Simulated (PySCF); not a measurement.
Isomers of C7H13B, from PBE0-D3(BJ)/def2-SVP geometry optimisation, gas phase in PySCF. One conformer each, no zero-point energy, no frequencies.

Task: Which is lowest in electronic energy at this level?
A. `[CH2:1]=[CH:2][C@H:3]1[BH:4][CH2:5][CH2:6][CH2:7][CH2:8]1` with C1–C2–C3–B4 103°, C2–C3–B4–C5 156°, C3–B4–C5–C6 -23°, B4–C5–C6–C7 40°, C5–C6–C7–C8 -59°: A = 4162, B = 1284, C = 1058 MHz, dipole 0.95 D
B. `[CH3:1]/[CH:2]=[CH:3]/[CH:4]=[CH:5]/[B:6]([CH3:7])[CH3:8]` with C2–C3–C4–C5 180°: A = 6263, B = 661.6, C = 605.1 MHz, dipole 1.92 D
C. `[BH2:1][CH2:2][C@H:3]1[CH2:4][CH2:5][C:6](=[CH2:7])[CH2:8]1` with H–B1–C2–C3 -19° and 165°, B1–C2–C3–C4 171°, C2–C3–C4–C5 166°, C3–C4–C5–C6 -33°, C4–C5–C6–C7 -168°, C5–C6–C8–C3 13°: A = 4172, B = 1279, C = 1038 MHz, dipole 0.93 D

Result: B. That is `C/C=C/C=C/B(C)C`, 2.9 kcal/mol below the next.

```tsv
SMILES	mapped SMILES	E (Eh)	relative (kcal/mol)	relative (kJ/mol)	dipole (D)
C/C=C/C=C/B(C)C	[CH3:1]/[CH:2]=[CH:3]/[CH:4]=[CH:5]/[B:6]([CH3:7])[CH3:8]	-298.83144	0.0	0.0	1.92
C=C[C@H]1BCCCC1	[CH2:1]=[CH:2][C@H:3]1[BH:4][CH2:5][CH2:6][CH2:7][CH2:8]1	-298.82675	2.9	12.3	0.95
BC[C@H]1CCC(=C)C1	[BH2:1][CH2:2][C@H:3]1[CH2:4][CH2:5][C:6](=[CH2:7])[CH2:8]1	-298.80914	14.0	58.6	0.93
```

Timing: 3 timed runs behind this (PBE0-D3(BJ)/def2-SVP geometry optimisation; inputs of 21 atoms) took 56 to 94 s of wall time each, on one thread of Arm Neoverse N1 or Intel Xeon 6975P-C. The hosts were shared with other jobs, which can slow a run.
